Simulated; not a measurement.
Results of a calculation; reference values are marked as such.
These are the eigenvalues of the occupied orbitals of an atom or ion with whole-number occupations (eV). Level of theory: Dirac Kohn-Sham, relativistic LDA (MacDonald-Vosko exchange, VWN5 correlation), spin-unpolarised, spherical densities, finite nucleus; Fermi nuclear charge, rms radius of each element as measured or else 0.836 A^(1/3) + 0.57 fm (a radial shooting solver on a logarithmic mesh with Libxc functionals).

1s1/2: -131728.7
2s1/2: -32520.96
2p1/2: -32055.64
2p3/2: -27587.02

Which element is it, and in what charge state? The configuration may be excited. Open shells, if any, fill j = l - 1/2 first.

Answer. Z = 94, plutonium, charge +87: Pu87+ in [He] 2s2 2p3. The list shows which subshells hold electrons but not how many an open one holds; the 1s level, -4840.9 hartree, gives Z - s = 98.4 by -(Z - s)^2/2, which with screening and relativity narrows Z to a few neighbours, and the depths of the outer levels then fix element, charge and occupations together.

The calculation behind this took 0.04 s (wall time) on one thread (processor not recorded).
